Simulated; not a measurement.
Question: The thorium ion Th9+ is in [Hg] 6p1. Calculated with a radial shooting solver on a logarithmic mesh with Libxc functionals: scalar-relativistic Kohn-Sham, PBE, spin-polarised, spherical densities, finite nucleus; Fermi nuclear charge, rms radius of each element as measured or else 0.836 A^(1/3) + 0.57 fm. Open shells are filled with parallel spins first. One electron is removed from 5p, 5d, 6p, 6s in turn, with full relaxation. Which removal costs least, and what does each cost?

Answer: 6p 126.07 eV; 6s 153.30 eV; 5d 210.53 eV; 5p 312.61 eV. The 6p electron leaves first.

Cost: 5 timed runs behind this took 0.48 to 0.55 s of wall time each (median 0.5 s), on one thread (processor not recorded).
